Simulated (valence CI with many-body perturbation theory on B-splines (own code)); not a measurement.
## At⁸⁰⁺: electric-dipole lines

Calculated by relativistic CI+MBPT: three valence electrons over a frozen Dirac-Fock core [He], a basis of 11 s, 11 p, 9 d, 7 f, 5 g, 2 h, 1 i functions for each j, with the one-electron correlation potential Σ1 (screened to all orders), the two-electron term Σ2, the three-electron term Σ3, Breit, model QED; selected single and double excitations, second order for the rest (own B-spline code, finite nucleus).

The last digits are not significant, and no measured levels were compared; by estimate large intervals hold to a few tenths of a per cent, small ones and those within an open d or f shell to about a per cent.

Lines 101 to 150 of 295 in falling wavelength, among levels below 1435.3 Ry, chosen from the strongest by gf and those to the six lowest levels. Wavelengths and rates use the calculated energies. Electric multipoles are in the length gauge, E1 and E2 with the static RPA response of the core. Weak lines are less certain than strong ones. Lines between different terms over intervals too small for the method are left out, as are lines whose strength nearly cancels. The highest levels of a list are the least certain.

Levels are named by their leading jj configuration (3d3/2^4 stands for four electrons in 3d with j = 3/2), which in mixed levels can hold well under half, so a name can repeat and another be missing. Letters in brackets count levels of one name in rising energy.

```tsv
λ vac (Å)	Upper	Lower	A (s⁻¹)	S (a.u.) with core polarisation	S without
3.934	(2s 2p3/2 3s) J=1/2	(2s^2 3s) J=1/2	4.98e+13	2.99e-03	2.99e-03
3.933	(2s 2p3/2 3p1/2) J=3/2 [b]	(2s^2 3p1/2) J=1/2	4.84e+13	5.81e-03	5.82e-03
3.932	(2p1/2 2p3/2 3d5/2) J=3/2 [b]	(2s 2p1/2 3d5/2) J=5/2 [b]	2.57e+13	3.09e-03	3.09e-03
3.930	(2s 2p3/2 3d5/2) J=5/2 [b]	(2s^2 3d5/2) J=5/2	3.65e+13	6.56e-03	6.57e-03
3.930	(2p1/2 2p3/2 3d5/2) J=7/2 [b]	(2s 2p1/2 3d5/2) J=7/2	1.82e+13	4.36e-03	4.36e-03
3.928	(2p1/2 2p3/2 3d3/2) J=5/2 [a]	(2s 2p1/2 3d3/2) J=3/2 [a]	1.59e+13	2.86e-03	2.86e-03
3.928	(2p1/2 2p3/2 3d3/2) J=3/2 [a]	(2s 2p1/2 3d3/2) J=3/2 [a]	2.83e+13	3.38e-03	3.39e-03
3.926	(2p1/2 2p3/2 3p1/2) J=3/2 [a]	(2s 2p1/2 3p1/2) J=1/2 [a]	2.08e+13	2.48e-03	2.48e-03
3.925	(2p1/2 2p3/2 3d5/2) J=1/2	(2s 2p1/2 3d5/2) J=3/2	3.51e+13	2.09e-03	2.10e-03
3.924	(2p1/2 2p3/2 3p3/2) J=5/2 [b]	(2s 2p1/2 3p3/2) J=5/2	2.21e+13	3.96e-03	3.97e-03
3.924	(2s 2p3/2 3p3/2) J=3/2 [b]	(2s^2 3p3/2) J=3/2	4.77e+13	5.69e-03	5.69e-03
3.922	(2s 2p3/2 3s) J=3/2 [b]	(2s^2 3s) J=1/2	4.70e+13	5.59e-03	5.60e-03
3.922	(2s 2p3/2 3d3/2) J=1/2 [b]	(2s^2 3d3/2) J=3/2	5.08e+13	3.02e-03	3.03e-03
3.921	(2p1/2 2p3/2 3d5/2) J=5/2 [a]	(2s 2p1/2 3d5/2) J=5/2 [a]	1.25e+13	2.23e-03	2.23e-03
3.917	(2s 2p3/2 3p3/2) J=1/2 [b]	(2s^2 3p3/2) J=3/2	4.69e+13	2.78e-03	2.78e-03
3.917	(2p1/2 2p3/2 3s) J=3/2 [a]	(2s 2p1/2 3s) J=1/2 [a]	2.91e+13	3.45e-03	3.46e-03
3.910	(2s 2p1/2 2p3/2) J=1/2	(2s^2 2p1/2) J=1/2	5.20e+13	3.07e-03	3.07e-03
3.909	(2s 2p1/2 2p3/2) J=3/2 [b]	(2s^2 2p1/2) J=1/2	4.88e+13	5.75e-03	5.76e-03
3.901	(2p1/2 2p3/2^2) J=3/2	(2s 2p1/2 2p3/2) J=5/2	4.04e+12	4.73e-04	4.74e-04
3.899	(2p1/2 2p3/2^2) J=1/2	(2s 2p1/2 2p3/2) J=3/2 [b]	5.26e+13	3.08e-03	3.08e-03
3.898	(2p1/2 2p3/2^2) J=1/2	(2s 2p1/2 2p3/2) J=1/2	2.53e+13	1.48e-03	1.48e-03
3.897	(2p1/2^2 2p3/2) J=3/2	(2s 2p1/2^2) J=1/2	3.66e+13	4.27e-03	4.28e-03
3.890	(2s 2p3/2^2) J=1/2	(2s^2 2p3/2) J=3/2	4.01e+13	2.33e-03	2.33e-03
3.889	(2s 2p3/2^2) J=3/2	(2s^2 2p3/2) J=3/2	7.62e+13	8.84e-03	8.85e-03
3.875	(2p1/2 2p3/2^2) J=5/2	(2s 2p1/2 2p3/2) J=5/2	3.53e+13	6.08e-03	6.08e-03
3.849	(2p1/2 2p3/2^2) J=3/2	(2s 2p1/2 2p3/2) J=3/2 [a]	3.77e+13	4.25e-03	4.25e-03
3.823	(2p1/2 2p3/2^2) J=5/2	(2s 2p1/2 2p3/2) J=3/2 [a]	7.81e+11	1.29e-04	1.29e-04
3.809	(2p3/2^3) J=3/2	(2s 2p3/2^2) J=5/2	2.05e+13	2.24e-03	2.24e-03
3.740	(2p1/2 2p3/2^2) J=1/2	(2s 2p1/2 2p3/2) J=3/2 [a]	6.69e+11	3.45e-05	3.46e-05
1.044	(2s 2p1/2 3s) J=1/2 [a]	(2s 2p1/2 2p3/2) J=1/2	2.21e+13	2.48e-05	2.48e-05
1.043	(2s^2 3p1/2) J=1/2	(2s 2p1/2 2p3/2) J=3/2 [a]	3.45e+12	3.87e-06	3.86e-06
1.041	(2s 2p1/2 3s) J=3/2	(2s 2p1/2 2p3/2) J=1/2	1.26e+13	2.82e-05	2.81e-05
1.038	(2s 2p1/2 3s) J=1/2 [b]	(2s 2p1/2 2p3/2) J=1/2	1.83e+14	2.02e-04	2.02e-04
1.038	(2p1/2 2p3/2 3s) J=5/2	(2p1/2 2p3/2^2) J=5/2	2.28e+14	7.53e-04	7.52e-04
1.037	(2p1/2 2p3/2 3s) J=3/2 [b]	(2p1/2 2p3/2^2) J=5/2	3.41e+14	7.50e-04	7.49e-04
1.034	(2s 2p1/2 3s) J=3/2	(2s 2p1/2 2p3/2) J=5/2	3.69e+14	8.04e-04	8.04e-04
1.033	(2s 2p3/2 3s) J=5/2	(2s 2p3/2^2) J=5/2	2.33e+14	7.60e-04	7.59e-04
1.033	(2s 2p1/2 3s) J=1/2 [a]	(2s 2p1/2 2p3/2) J=3/2 [a]	4.25e+14	4.62e-04	4.62e-04
1.031	(2s^2 3s) J=1/2	(2s^2 2p3/2) J=3/2	4.82e+14	5.22e-04	5.21e-04
1.030	(2s 2p3/2 3s) J=3/2 [a]	(2s 2p3/2^2) J=5/2	3.61e+14	7.80e-04	7.79e-04
1.030	(2s 2p1/2 3s) J=3/2	(2s 2p1/2 2p3/2) J=3/2 [a]	3.00e+13	6.46e-05	6.45e-05
1.026	(2s 2p1/2 3s) J=1/2 [b]	(2s 2p1/2 2p3/2) J=3/2 [a]	5.52e+12	5.89e-06	5.89e-06
0.9965	(2s 2p1/2 3p1/2) J=1/2 [b]	(2s^2 2p3/2) J=3/2	2.67e+12	2.61e-06	2.61e-06
0.9639	(2s 2p1/2 3d3/2) J=3/2 [a]	(2s 2p1/2 2p3/2) J=1/2	1.52e+13	2.68e-05	2.68e-05
0.9607	(2p1/2^2 3d3/2) J=3/2	(2p1/2^2 2p3/2) J=3/2	4.72e+14	8.26e-04	8.27e-04
0.9604	(2p1/2 2p3/2 3d3/2) J=5/2 [a]	(2p1/2 2p3/2^2) J=5/2	2.47e+14	6.47e-04	6.47e-04
0.9598	(2s 2p1/2 3d3/2) J=3/2 [b]	(2s 2p1/2 2p3/2) J=1/2	6.15e+13	1.07e-04	1.07e-04
0.9595	(2s 2p1/2 3d3/2) J=1/2	(2s 2p1/2 2p3/2) J=1/2	2.49e+14	2.17e-04	2.18e-04
0.9587	(2p1/2 2p3/2 3d3/2) J=3/2 [a]	(2p1/2 2p3/2^2) J=3/2	2.98e+14	5.18e-04	5.18e-04
0.9573	(2p1/2 2p3/2 3d3/2) J=3/2 [b]	(2p1/2 2p3/2^2) J=5/2	3.96e+14	6.86e-04	6.86e-04
```

The run behind this took 84 s of wall time on one thread of AMD EPYC 9R45 (Zen 5). The host was shared, so the time is rough.
